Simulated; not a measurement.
`C[SiH2]N[SiH3]` + `NCF` → `C[SiH2]NCF` + `N[SiH3]`  (ligand exchange at the Si–N bond)

Gas-phase electronic energies from the program, PBE0-D4/def2-TZVP geometries. CBS: MP2 limit from def2 TZ/QZ plus the TZ coupled-cluster correction, frozen cores. This one scheme is used for every species. Functionals use def2-TZVPP. One conformer a species, not always the lowest.

```csv
level,ΔE (kJ/mol)
PBE-D4,15.1
r2SCAN-D4,15.1
PBE0-D4,16.1
ωB97M-V,14.7
B2PLYP,15.3
CCSD/def2-TZVPP,15.9
CCSD(T)/def2-TZVPP,15.7
HF/CBS(def2),18.3
```

Question: What does CCSD(T)/CBS give? (Best estimate.)

Answer: The calculation gave: +15.8 kJ/mol. The listed levels differ from it by -0.7, -0.7, 0.3, -1.1, -0.5, 0.1, -0.1, 2.5 kJ/mol.

Largest T1 diagnostic among the species: 0.011.

CCSD(T)/CBS has its own doubt, a few kJ/mol and more with outer-core shells, so smaller differences from it don't rank the levels.

Wall times of runs on species here: CCSD(T)/def2-TZVPP single point (4 runs), 3.6 s to 4.9 min each. They ran on 2 to 4 threads of various Arm Neoverse and Intel Xeon processors. Shared hosts; development build.
